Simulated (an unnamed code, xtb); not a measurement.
One start relaxed at several levels (xtb for GFN2-xTB, else the unnamed code in def2-TZVP; correlated levels with the program's default frozen cores; the unnamed code runs restricted): C2H4Ge (intended: SMILES C#[C][GeH3]), every atom displaced at random, sigma 0.10 A.

```xyz
7

C     -0.0062     1.3480    -1.4442
C      0.0014     0.5723    -0.5276
Ge    -0.0639    -0.5212     0.8822
H     -0.1260     2.0101    -2.2811
H     -0.7772    -1.9192     0.3772
H      1.5479    -1.4062     0.9565
H     -0.5759    -0.0838     2.0371
```
Charge 0, spin multiplicity 1.

MP2 started from a stationary point reached with B3LYP (VWN5)-D3(BJ)/def2-TZVP. Bonds are judged by distance (1.2 times the sum of covalent radii, 1.32 for bridging hydrogen, 1.5 where pieces are held stiffly; atoms across a flat four-ring of two O, N, S or halogen bridges, and doubly bridged s-block atoms, are not joined).

| level | first stationary point | lowering from it (kcal/mol) | final structure | point group | C–C bonds (Å) | C–Ge bonds (Å) | C–H bonds (Å) | lowest mode (cm⁻¹) | rough cost (core-s, shared machine) |
|---|---|---|---|---|---|---|---|---|---|
| GFN2-xTB | minimum | 0.0 | same bonds | C3v | 1.203 | 1.890 | 1.053 | 207 | - |
| B3LYP (VWN5)-D3(BJ) | minimum | 0.0 | same bonds | C3v | 1.205 | 1.907 | 1.064 | 223 | 200 |
| MP2 | minimum | 0.0 | same bonds | C3v | 1.221 | 1.898 | 1.066 | 220 | 300 (from a pre-relaxed start) |
